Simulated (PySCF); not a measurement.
# Spin–spin coupling constants

Geometry (Å), atoms numbered from 1 in this order:
```xyz
13

Ni   -0.5682    0.0287   -0.3937
As   -0.4806   -0.0599    1.8924
H     0.2165   -1.1839    2.6430
H    -1.7601   -0.1370    2.7072
H     0.1383    1.0468    2.7316
As    1.6226    0.0090   -1.0464
H     2.5568   -1.1473   -0.7264
H     2.6186    1.0839   -0.6406
H     1.9767    0.0561   -2.5218
C    -1.3041    1.5522   -0.9031
O    -1.8093    2.5122   -1.2724
C    -1.3329   -1.4417   -1.0071
O    -1.8438   -2.3712   -1.4407
```

Method: PBE/pcJ-1 (pcSseg-1 on As, pcSseg-1 on Ni) (without the spin–dipole term)//PBE0-D3(BJ)/def2-SVP, PySCF 2.14.0 with density-fitted response routines; isolated molecule, single conformer, non-relativistic. Couplings are averaged over pairs made equivalent by symmetry, fast rotation or ring inversion, so a value needn't be that of the named pair in this geometry, while other rotamers aren't included; one pair stands for each set, and the list holds those of at least 1.5 Hz over up to four bonds, among pairs with at least one H or C atom (others weren't computed).

Isotopes: $^{13}$C, $^{17}$O, $^{1}$H. Couplings to quadrupolar nuclei such as 17O and 33S are rarely resolved in practice.

```
    pair  bonds  J (Hz)
C10, O11      1    32.2
  H3, H4      2       ?
C10, C12      2     3.8
 H3, C10      3       ?
```

Q: Estimate the withheld couplings, with signs.

A: 
- $^{2}J$(H3,H4) = -8.0 Hz
- $^{3}J$(H3,C10) = 4.1 Hz (mean over equivalent pairs that range from -0.1 to 12.5 Hz in this conformer)

Relativistic effects of the heavier atoms present are left out.

Timing: the PySCF run behind this (13 atoms in its input) took 76 s on one thread of AMD EPYC 9B45, with a peak memory of 1.5 GiB. The host was shared, so the time is rough.
